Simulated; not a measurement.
The numbers below are computed, except where a source is named.
All-electron atom: Mn in [Ar] 3d4.5 4s2 5s0.5 (fractional occupations, a model configuration).

Code: a radial shooting solver on a logarithmic mesh with Libxc functionals. Model: non-relativistic Kohn-Sham, BLYP, spin-polarised, spherical densities, point nucleus; open shells are filled with parallel spins first.

Energy parts (Ry):
part                       energy
total                 -2301.74032
kinetic                2300.05490
electron-nucleus      -5460.71722
Hartree                 962.65608
exchange-correlation   -103.73408

Orbitals (lengths in bohr, moments of r in powers of bohr; r(90%) holds 90 % of the orbital's charge):
orbital  occ.  eigenvalue (Ry)     <r^2>      <r>  r(90%)
1s up       1        -468.9543  0.005083  0.06156   0.110
1s down     1        -468.9542  0.005083  0.06156   0.110
2s up       1        -54.27040   0.09438   0.2828   0.438
2s down     1        -54.12212   0.09402   0.2823   0.437
2p up       3        -46.57367   0.07592   0.2485   0.407
2p down     3        -46.46162   0.07556   0.2480   0.406
3s up       1         -6.65916    0.8455   0.8561    1.28
3s down     1         -6.30829    0.8557   0.8607    1.29
3p up       3         -4.45955    0.9544   0.9002    1.39
3p down     3         -4.11846    0.9753   0.9088    1.40
3d up     4.5         -0.95119     1.635    1.121    1.93
3d down     0         -0.65409     1.991    1.217    2.15
4s up       1         -0.56062     9.286    2.838    4.27
4s down     1         -0.50199     10.29    2.987    4.51
4p up       0         -0.23190     17.34    3.821    5.98
4p down     0         -0.20436     19.20    4.034    6.29
5s up     0.5         -0.07186     101.3    9.476    13.8

The highest occupied level is 5s up at -0.978 eV. The configuration is held as typed, so some empty levels lie below it. Virial ratio -V/T = 2.00073. The electron density at the nucleus is 1.058e+04 e/bohr^3. Summed over all electrons, <r^2> = 85.75 bohr^2, which gives a Langevin (diamagnetic) susceptibility term of -67.9 x 10^-6 cm^3/mol. The density falls to 0.001 e/bohr^3 at r = 4.39 bohr. Spin moment in Bohr magnetons: 5. The spin density at the nucleus is 0.285 e/bohr^3 (1s -0.017, 2s -1.597, 3s 0.895, 4s 0.797, 5s 0.207), a Fermi contact field of 15 T.

Time and hardware: the run behind this needed 0.17 s on one thread (processor not recorded).
